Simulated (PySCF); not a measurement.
Finite-field polarisability of Po (polonium, neutral)

[Xe] 4f14 5d10 6s2 6p4, high-spin 3P determinant. Calculation: PySCF 2.14, in aug-cc-pVTZ-DK3; scalar relativity by spin-free X2C-1e. Frozen: [Xe] 4f14 5d10. Energy changes in a uniform field (μhartree):

| axis | F (au) | HF | MP2 | CCSD | CCSD(T) |
| --- | --- | --- | --- | --- | --- |
| x | 0.0022 | -99.348 | -101.809 | -101.915 | -102.371 |
| x | 0.0044 | -397.556 | -407.414 | -407.845 | -409.672 |
| y | 0.002 | -101.669 | -104.604 | -104.443 | -105.194 |
| y | 0.004 | -406.989 | -418.754 | -418.117 | -421.127 |

By symmetry the remaining axis equals x.

(1) Derive α along x at CCSD(T) from the two fields.

(2) And the mean polarisability at each level?

Spin-orbit coupling is strong in this species (close to jj coupling), so the high-spin LS determinant is a model state, not a physical level.

## Answers

(1) With ΔE = −αF²/2 − γF⁴/24, α = −(16 ΔE(F) − ΔE(2F))/(6F²) = 42.30 bohr³.

(2) The components xx, yy, zz at CCSD(T) are 42.30, 52.58, 42.30, the third axis being equal by symmetry to one of the two computed. Means: HF 44.31, MP2 45.47, CCSD 45.47, CCSD(T) 45.72 bohr³. Reference: 44 ± 4 bohr³ (recommended; Schwerdtfeger and Nagle, table of static dipole polarizabilities (2023 update)).
